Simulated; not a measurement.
Initial-state core-level shifts of the radon ion Rn+ when its valence configuration changes from [Hg] 6p5. All-electron calculation, scalar-relativistic Kohn-Sham, PBEsol, spin-polarised, spherical densities, point nucleus; open shells are filled with parallel spins first (spin-orbit coupling, left out, can overturn this in heavy ions). Program: a radial shooting solver on a logarithmic mesh with Libxc functionals. Shifts are changes of the shell-averaged eigenvalues in eV (positive: less bound).

valence,3s,3p,4p,4d
[Xe] 4f14 5d10 6s1 6p6,-1.788,-1.787,-1.786,-1.783
[Xe] 4f14 5d9 6s2 6p6,-7.340,-7.335,-7.106,-7.094
[Xe] 4f14 5d9.5 6s2 6p5.5,-3.665,-3.662,-3.551,-3.545
[Xe] 4f13 5d10 6s2 6p6,-28.258,-28.196,-23.068,-22.442
[Xe] 4f14 5d10 6s1.5 6p5.5,-0.898,-0.898,-0.897,-0.896
[Xe] 4f13.5 5d10 6s2 6p5.5,-14.026,-13.996,-11.485,-11.172

Run times: 7 timed runs behind this took 0.34 to 0.36 s of wall time each (median 0.34 s), on one thread (processor not recorded).
